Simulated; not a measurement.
C2H3N2, SMILES `C[N+]C#N` (lower triplet) (charge 1, multiplicity 3). This triplet lies 0.87 eV below the relaxed singlet at the level B3LYP/cc-pVTZ // B3LYP-D3(BJ)/def2-TZVP.

Method: BLYP/cc-pVTZ // B3LYP-D3(BJ)/def2-TZVP.

Input:
```yaml
crystal:
  periodic: [false, false, false]
  atoms:
    - { symbol: C, position_ang: [-0.961858, 0.13402, 0.011066] }
    - { symbol: N, position_ang: [0.431736, -0.060524, -0.005439] }
    - { symbol: C, position_ang: [1.603595, -0.223451, -0.018345] }
    - { symbol: N, position_ang: [2.845285, -0.396344, -0.032932] }
    - { symbol: H, position_ang: [-1.360891, -0.288694, 0.93999] }
    - { symbol: H, position_ang: [-1.394522, -0.375082, -0.857473] }
    - { symbol: H, position_ang: [-1.163344, 1.210077, -0.036869] }
basis:
  gaussian: { orbitals: cc-pVTZ }
hamiltonian:
  xc: blyp
total_charge: 1
magnetization:
  spin_polarized: true
  initial_magnetization: 2
```

Output:

```
Functional definition: BLYP
858 factors; their error is unknown
mean field evaluation 1: about -5079.3854 eV, gradient 5.4e1 eV
mean field evaluation 2: about -5041.7228 eV, gradient 9.7e1 eV
mean field evaluation 4: about -5091.4320 eV, gradient 4.7e0 eV
mean field evaluation 8: about -5091.5479 eV, gradient 3.9e-1 eV
mean field evaluation 16: about -5091.5303 eV, gradient 1.1e-4 eV
mean field -5091.53031803 eV, -187.1102880244 hartree, gradient 2.6e-5 eV, S^2 2.023245; 0 other end points of the search recorded, 0 dependent functions left out
reference -5091.53057936 eV, -187.1102976280 hartree; 15, 13 occupied and 147, 149 virtual orbitals, 858 factors
Total energy: -5091.53057936 eV, -187.1102976280 hartree
```
